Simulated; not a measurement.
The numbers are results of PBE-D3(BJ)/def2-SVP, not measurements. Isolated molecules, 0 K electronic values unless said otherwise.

Reference species: Ge14H20 rod of 2 cages (neutral, multiplicity 1).

| Quantity | Result |
|---|---|
| vertical ionisation energy (Delta-SCF) | 7.68 eV |
| HOMO | -6.09 eV |
| HOMO–LUMO gap | 4.59 eV |
| LUMO | -1.50 eV |

After one change: the vertical ionisation energy (Delta-SCF) rises by 0.60 eV; the HOMO drops by 0.44 eV; the HOMO–LUMO gap goes up by 0.53 eV; the LUMO increases by 0.10 eV.

Problem. Name the change that produced these shifts. The new species is one of these.
A. Ge18H24 rod of 3 cages
B. Ge26H32 rod of 5 cages
C. Ge10H16 rod of 1 cage

Solution. C, Ge10H16 rod of 1 cage
